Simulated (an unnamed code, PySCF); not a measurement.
The same groups moved round the core (silole methyl+methyl+methyl+methyl). All species are isolated molecules in the gas phase. Strings in code marks are SMILES.

Quantity: electronic energy of isomers of C8H14Si relative to `CC1=C[Si](C)(C)C=C1C`, in eV. The restricted reference of `CC1=C(C)C(C)=C(C)[SiH2]1`, `CC1=C(C)[Si](C)(C)C=C1`, `CC1=CC(C)=C(C)[Si@@H]1C`, `CC1=C[Si@@H](C)C(C)=C1C`, `CC1=C[Si](C)(C)C(C)=C1` and `CC1=C[Si](C)(C)C=C1C` is unstable towards unrestricted orbitals.

Level 1: frozen-core CCSD(T)/cc-pVDZ // B3LYP-D3(BJ)/def2-SVP (unnamed code)
Level 2: B3LYP/LANL2DZ // B3LYP-D3(BJ)/def2-SVP (PySCF)
Level 3: M06-2X/6-31G* // B3LYP-D3(BJ)/def2-SVP (PySCF)
Level 4: HF/3-21G // B3LYP-D3(BJ)/def2-SVP (PySCF)

```json
[
 {"species": "`CC1=C(C)[Si](C)(C)C=C1`", "level 1": "0.092", "level 2": "0.104", "level 3": "0.093", "level 4": "0.064"},
 {"species": "`CC1=C(C)C(C)=C(C)[SiH2]1`", "level 1": "0.60", "level 2": "0.97", "level 3": "0.70", "level 4": "1.23"},
 {"species": "`CC1=C[Si](C)(C)C(C)=C1`", "level 1": "0.034", "level 2": "0.030", "level 3": "0.042", "level 4": "-0.015"},
 {"species": "`CC1=C[Si@@H](C)C(C)=C1C`", "level 1": "0.295", "level 2": "0.49", "level 3": "0.343", "level 4": "0.61"},
 {"species": "`CC1=CC(C)=C(C)[Si@@H]1C`", "level 1": "0.333", "level 2": "0.52", "level 3": "0.396", "level 4": "0.60"}
]
```
